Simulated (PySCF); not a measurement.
Shieldings and the share of exact exchange

Molecule: SMILES N#C[Si@H](N)[SiH3], CH6N2Si2.

Numbering as in the mapped SMILES `[N:1]#[C:2][Si@H:3]([NH2:4])[SiH3:5]`. Each H is labelled by its parent atom.

GIAO shieldings (ppm, equivalent atoms averaged) in PySCF 2.14.0 with density-fitted response routines on the PBE0-D3(BJ)/def2-SVP geometry, basis pcSseg-2, gas phase, non-relativistic:

| functional | exact exchange (%) | σ(N1) | σ(Si3) |
| --- | --- | --- | --- |
| BLYP | 0 | -95.8 | 377.4 |
| BP86 | 0 | -93.6 | 387.8 |
| PBE | 0 | -94.7 | 389.2 |
| B3LYP | 20 | -100.0 | 388.7 |
| PBE0 | 25 | -99.2 | 402.9 |
| mPW1PW91 | 25 | -100.3 | 401.4 |
| HF | 100 | -109.9 | 438.9 |

**Question.** Fit each shielding as a line in the percentage of exact exchange.

**Answer.** σ(N1) = -95.4 − 0.15 x (rms 1.1 ppm); σ(Si3) = 384.8 + 0.55 x (rms 4.8 ppm). The functionals also differ in their semilocal parts, which the line can't hold; Hartree–Fock has no correlation at all.

**Question.** What does the line predict for BHandHLYP (50 %), and what does the run give?

**Answer.** σ(N1): -102.9 predicted, -104.7 computed; σ(Si3): 412.3 predicted, 405.8 computed ppm.

Timing: 8 timed runs behind this (inputs of 11 atoms) took 14 to 33 s of wall time each (median 26 s), on one thread (processor not recorded). Of these: HF/pcSseg-2 NMR shielding, 14 s; mPW1PW91/pcSseg-2 NMR shielding, 25 s; PBE/pcSseg-2 NMR shielding, 32 s; BP86/pcSseg-2 NMR shielding, 33 s. Each time covers all that its run computed.
